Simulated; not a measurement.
Results of a calculation; reference values are marked as such.
Species: Po XXIX. Configuration: [Kr] 4d10 4f10. Code: a radial shooting solver on a logarithmic mesh with Libxc functionals. Model: non-relativistic Kohn-Sham, LB94 model potential, spin-polarised, spherical densities, point nucleus; open shells are filled with parallel spins first (spin-orbit coupling, left out, can overturn this in heavy ions); relativity is left out, which matters for an element this heavy.

Radial electron density D(r) = 4 pi r^2 rho(r):

```
   r/bohr * D(r) (the largest magnitude, 153, reaches the edge; | marks zero)
0.0006734 |*
0.0007593 |*
 0.000863 |*
 0.000973 | *
 0.001097 | *
 0.001237 | *
 0.001406 |  *
 0.001585 |   *
 0.001787 |    *
 0.002015 |     *
  0.00229 |      *
 0.002582 |       *
 0.002911 |         *
 0.003283 |           *
 0.003731 |             *
 0.004207 |                *
 0.004743 |                   *
 0.005348 |                     *
 0.006078 |                         *
 0.006853 |                            *
 0.007726 |                               *
 0.008711 |                                 *
 0.009822 |                                   *
  0.01116 |                                     *
  0.01259 |                                      *
  0.01419 |                                      *
    0.016 |                                     *
  0.01819 |                                    *
   0.0205 |                                   *
  0.02312 |                                   *
  0.02607 |                                   *
  0.02963 |                                     *
   0.0334 |                                         *
  0.03766 |                                             *
  0.04246 |                                                 *
  0.04826 |                                                    *
  0.05441 |                                                      *
  0.06135 |                                                     *
  0.06917 |                                                   *
  0.07862 |                                               *
  0.08864 |                                             *
  0.09995 |                                             *
   0.1127 |                                               *
   0.1271 |                                                  *
   0.1444 |                                                   *
   0.1628 |                                                *
   0.1836 |                                          *
    0.207 |                                   *
   0.2352 |                              *
   0.2652 |                            *
   0.2991 |                              *
   0.3372 |                                *
   0.3832 |                               *
   0.4321 |                          *
   0.4872 |                   *
   0.5493 |            *
   0.6243 |      *
   0.7039 |  *
   0.7936 |*
   0.8948 *
    1.017 *
    1.147 *
    1.293 *
```

D(r) has 4 maxima, at r = 0.0134, 0.0557, 0.140, 0.348 bohr, and minima at 0.0233, 0.0945, 0.261 bohr, inside which lie 1.93, 11.52, 30.90 electrons.

Time and hardware: the calculation behind this took 0.14 s of wall time on one thread (processor not recorded).
